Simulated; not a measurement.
Ideal-gas functions of `F[Si](Cl)(Cl)O[SiH3]` at 500 K and 1 bar, from a frequency run at PBE0-D4/def2-TZVP.

Molar mass 165.1 g/mol, point group Cs (symmetry number 1), electronic degeneracy 1, moments of inertia 296.624, 455.718, 553.472 u Å². Harmonic wavenumbers (cm⁻¹, unscaled): 19, 28, 59, 172, 209, 264, 307, 310, 465, 636, 683, 727, 732, 945, 953, 956, 971, 1169, 2244, 2250, 2263.

Use S(trans) = R[1.5 ln M + 2.5 ln T − 1.1517]; rotational temperatures θ = 24.2544 K / I; S(rot) = R[ln(√π/σ · √(T³/θAθBθC)) + 1.5]; for each mode x = 1.438777 ν̃/T, S = R[x/(eˣ − 1) − ln(1 − e⁻ˣ)] and H = RT x/(eˣ − 1); 1 cm⁻¹ = 0.0119627 kJ/mol; R = 8.31446 J/(mol·K).

By hand: the entropy, in J/(mol·K).

Translation 183.3. Rotation: θ = 0.0818, 0.0532, 0.0438 K, giving 130.3. Vibration, mode by mode: 32.48, 29.26, 23.07, 14.25, 12.67, 10.80, 9.61, 9.53, 6.49, 4.36, 3.92, 3.54, 3.50, 2.16, 2.12, 2.11, 2.04, 1.30, 0.10, 0.10, 0.09, in all 173.5. Electronic 0.0. Sum 487.1 J/(mol·K).

By hand: H − E and G − E in kJ/mol, counted from the electronic energy.

Zero-point energy ½ × 16362 × 0.0119627 = 97.9; thermal vibration 37.0; translation, rotation and pV give 4 RT = 16.6. H − E = 151.5 kJ/mol, and G − E = 151.5 − 500 × 487.1/1000 = -92.1 kJ/mol.

Vibration gives 36 % of the entropy, 84.8 J/(mol·K) of it from the modes under 150 cm⁻¹: soft modes count most, and the harmonic formula is weakest for them. The sum counts one conformer and one mirror image; others add a mixing term.

Wall times of runs on this molecule (9 atoms): PBE0-D4/def2-TZVP vibrational analysis, 3.1 min; PBE0-D4/def2-TZVP relaxation, 3.5 min. They ran on 4 threads of Arm Neoverse V1. The hosts were shared, so the times are rough. The program was a development build.
